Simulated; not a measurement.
## Redistribution: CH3Cl + CI4 → CH2ClI + CHI3

Species: CH3Cl `CCl`, singlet; CI4 (tetraiodomethane) `IC(I)(I)I`, singlet; CH2ClI (chloroiodomethane) `ClCI`, singlet; CHI3 `IC(I)I`, singlet. The partners trade H for I; both sit on C, so the bond types are kept.

Shapes, held fixed at every level: PBE0-D4/def2-TZVP. Programs: an electronic-structure code. The zero-point and thermal change to 298 K, harmonic and unscaled (PBE0-D4/def2-TZVP), is +1.4 kJ/mol.

```csv
level,kind,ΔH(298 K) (kJ/mol),less CCSD(T)/def2-TZVPP,core time (sum over the molecules)
PBE-D4/def2-TZVPP,GGA,-23.5,+0.9,27 s
BHLYP-D4/def2-TZVPP,global hybrid,-23.9,+0.5,50 s
B2PLYP/def2-TZVPP,double hybrid,-26.8,-2.4,74 s
MP2/def2-SVP,perturbation theory,-15.0,+9.4,–
CCSD(T)/def2-SVP,coupled cluster or CI,-25.3,-0.9,53 s
CCSD/def2-SVP,coupled cluster or CI,-29.6,-5.2,–
CCSD(T)/def2-TZVPP,coupled cluster or CI,-24.4,0.0,18 min
```

The highest level, CCSD(T)/def2-TZVPP, gives ΔH(298 K) = -24.4 kJ/mol; the levels span -29.6 to -15.0. The column of differences is taken from that level and isn't an error. No measured value is set beside it here. For atoms past krypton def2 sets carry core potentials with scalar relativity. Outer-core shells of I are correlated in most correlated rows, in sets that cover them unevenly. Core time is wall time times threads, on shared x86 and Arm servers, and rough.

Cost: 24 timed runs behind this (inputs of 5 atoms) took 0.45 s to 4.3 min of wall time each (median 5.2 s), on 2 to 4 threads of AMD EPYC 7R13 or Arm Neoverse V1 (where recorded), plus one NVIDIA H100 GPU for 3 of the runs. Some hosts and some GPUs were shared, so the times are rough. The program was a development build.
